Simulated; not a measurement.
Species: the thorium ion Th+. Configuration: [Rn] 5f2 7s1 (not the ground configuration).

Calculated with a radial shooting solver on a logarithmic mesh with Libxc functionals: Dirac Kohn-Sham, PBEsol, spin-unpolarised, spherical densities, finite nucleus; open shells fill j = l - 1/2 first; Fermi nuclear charge, rms radius 5.7848 fm.

Energy parts (eV):
total: -721516.09
kinetic: 872377.55
electron-nucleus: -1851876.47
Hartree: 270307.03
exchange-correlation: -12324.20

Orbitals (lengths in bohr, moments of r in powers of bohr; <r^-3> diverges for s and p1/2; r(max) is where P^2 peaks):
| orbital | occ. | eigenvalue (eV) | <1/r> | <r^-3> | r(max) | <r> | small-component weight |
|---|---|---|---|---|---|---|---|
| 1s1/2 | 2 | -109627.4 | 117.8 | - | 0.008456 | 0.01411 | 1.21e-01 |
| 2s1/2 | 2 | -20307.22 | 29.65 | - | 0.05022 | 0.05849 | 2.84e-02 |
| 2p1/2 | 2 | -19587.40 | 29.63 | - | 0.03602 | 0.04747 | 2.85e-02 |
| 2p3/2 | 4 | -16156.53 | 22.21 | 32610 | 0.04470 | 0.05742 | 2.43e-02 |
| 3s1/2 | 2 | -5086.405 | 10.81 | - | 0.1416 | 0.1522 | 9.70e-03 |
| 3p1/2 | 2 | -4755.024 | 10.73 | - | 0.1312 | 0.1431 | 9.67e-03 |
| 3p3/2 | 4 | -3969.327 | 8.774 | 8010 | 0.1485 | 0.1610 | 8.43e-03 |
| 3d3/2 | 4 | -3432.799 | 8.678 | 1422 | 0.1144 | 0.1390 | 8.33e-03 |
| 3d5/2 | 6 | -3271.464 | 8.274 | 1108 | 0.1190 | 0.1443 | 8.01e-03 |
| 4s1/2 | 2 | -1276.184 | 4.631 | - | 0.3156 | 0.3318 | 3.49e-03 |
| 4p1/2 | 2 | -1127.161 | 4.524 | - | 0.3117 | 0.3304 | 3.39e-03 |
| 4p3/2 | 4 | -924.6030 | 3.849 | 2084 | 0.3456 | 0.3665 | 2.91e-03 |
| 4d3/2 | 4 | -683.9671 | 3.667 | 345.1 | 0.3338 | 0.3644 | 2.71e-03 |
| 4d5/2 | 6 | -646.4856 | 3.525 | 261.9 | 0.3437 | 0.3754 | 2.59e-03 |
| 4f5/2 | 6 | -330.7003 | 3.248 | 63.47 | 0.2941 | 0.3677 | 2.25e-03 |
| 4f7/2 | 8 | -321.1467 | 3.194 | 59.56 | 0.2985 | 0.3732 | 2.20e-03 |
| 5s1/2 | 2 | -279.1270 | 2.035 | - | 0.6611 | 0.6989 | 1.09e-03 |
| 5p1/2 | 2 | -222.2835 | 1.923 | - | 0.6820 | 0.7296 | 9.98e-04 |
| 5p3/2 | 4 | -175.9294 | 1.674 | 474.6 | 0.7543 | 0.8098 | 8.38e-04 |
| 5d3/2 | 4 | -92.6704 | 1.444 | 63.30 | 0.8234 | 0.9197 | 6.48e-04 |
| 5d5/2 | 6 | -85.9221 | 1.391 | 47.32 | 0.8478 | 0.9492 | 6.13e-04 |
| 5f5/2 | 2 | -4.9425 | 0.7476 | 3.558 | 1.193 | 1.897 | 1.99e-04 |
| 5f7/2 | 0 | -4.4504 | 0.7160 | 3.143 | 1.222 | 2.003 | 1.85e-04 |
| 6s1/2 | 2 | -46.4447 | 0.8432 | - | 1.432 | 1.571 | 2.53e-04 |
| 6p1/2 | 2 | -30.6986 | 0.7391 | - | 1.575 | 1.772 | 1.97e-04 |
| 6p3/2 | 4 | -23.5566 | 0.6373 | 70.16 | 1.777 | 2.017 | 1.52e-04 |
| 7s1/2 | 1 | -8.4054 | 0.3123 | - | 3.579 | 4.022 | 3.87e-05 |

The highest occupied level is 5f5/2 at -4.942 eV. Summed over all electrons, <r^2> = 79.31 bohr^2, which gives a Langevin (diamagnetic) susceptibility term of -62.8 x 10^-6 cm^3/mol. The density falls to 0.001 e/bohr^3 at r = 4.78 bohr.

Time and hardware: the run behind this took 0.16 s of wall time on one thread (processor not recorded).
